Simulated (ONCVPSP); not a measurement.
**Logarithmic derivatives: rhenium, ONCV**

rhenium, optimised norm-conserving Vanderbilt (ONCV), made with ONCVPSP 4.0.1 (PBE, fully relativistic). Core [Kr] 4d10 4f14, reference 5s2 5p6 5d5 (charge +2). Waves: 5s: rc 1.20 bohr, ncon 3, nbas 6, qcut 6.1 1/bohr, 1 projector; 5p: rc 2.00 bohr, ncon 4, nbas 8, qcut 5.9 1/bohr, 2 projectors, debl 3.5 Ha; 5d: rc 2.00 bohr, ncon 4, nbas 8, qcut 7.6 1/bohr, 1 projector. Local part: polynomial inside 1.00 bohr (lpopt 3, dvloc0 4 Ha). Core correction: none.

Open shells are filled in proportion to 2j + 1.

The phase is arctan(r·R′/R) of the radial function R(r), unwrapped; energies in Ha, scanned from -5 to 5 Ha. A pole is an energy at which the radial function vanishes at the test radius. The pseudo phase is shifted by a multiple of π to meet the all-electron one at the reference energy, and phase errors are pseudo minus all-electron; the curves can meet again beyond the range given. Levels narrower than the energy grid can be missing from the lists of poles.

```json
{"channel": "s", "radius (bohr)": "1.22", "reference energy (Ha)": "-3.74", "poles, all-electron": "-0.46", "poles, pseudo": "-1.18, 2.17", "unbroken range about the reference energy with phases within 0.05 rad": "below -1.1", "phase error 1 Ha above the reference energy (rad)": "-0.005"}
{"channel": "p3/2", "radius (bohr)": "2.03", "reference energy (Ha)": "-2.23", "poles, all-electron": "-1.94, 4.13", "poles, pseudo": "-1.94, 4.04", "unbroken range about the reference energy with phases within 0.05 rad": "the whole range", "phase error 1 Ha above the reference energy (rad)": "-0.000"}
{"channel": "p1/2", "radius (bohr)": "2.03", "reference energy (Ha)": "-2.63", "poles, all-electron": "-2.44, 3.52", "poles, pseudo": "-2.44, 3.48", "unbroken range about the reference energy with phases within 0.05 rad": "the whole range", "phase error 1 Ha above the reference energy (rad)": "-0.000"}
{"channel": "d5/2", "radius (bohr)": "2.03", "reference energy (Ha)": "-0.77", "poles, all-electron": "0.06", "poles, pseudo": "0.05", "unbroken range about the reference energy with phases within 0.05 rad": "below 1.4", "phase error 1 Ha above the reference energy (rad)": "-0.004"}
{"channel": "d3/2", "radius (bohr)": "2.03", "reference energy (Ha)": "-0.81", "poles, all-electron": "-0.03", "poles, pseudo": "-0.04", "unbroken range about the reference energy with phases within 0.05 rad": "below 1.4", "phase error 1 Ha above the reference energy (rad)": "-0.003"}
```

Note: no bound ghost flagged; GHOST(+) flagged for s at 9.9 eV.

Phases in the s channel:

```
E (Ha)  all-electron  pseudo
 -4.96        -0.618  -0.637
 -4.48        -0.920  -0.926
 -4.00        -1.116  -1.117
 -3.52        -1.246  -1.246
 -3.04        -1.336  -1.339
 -2.56        -1.403  -1.410
 -2.08        -1.454  -1.468
 -1.60        -1.495  -1.522
 -1.12        -1.530  -1.578
 -0.64        -1.560  -1.657
 -0.16        -1.587  -1.865
  0.32        -1.612  -3.958
  0.80        -1.635  -4.530
  1.28        -1.659  -4.632
  1.76        -1.682  -4.682
  2.24        -1.706  -4.717
  2.72        -1.731  -4.745
  3.20        -1.759  -4.769
  3.68        -1.790  -4.792
  4.16        -1.827  -4.815
  4.64        -1.871  -4.839
```

The ONCVPSP run behind this took 6.4 s on one thread (processor not recorded).
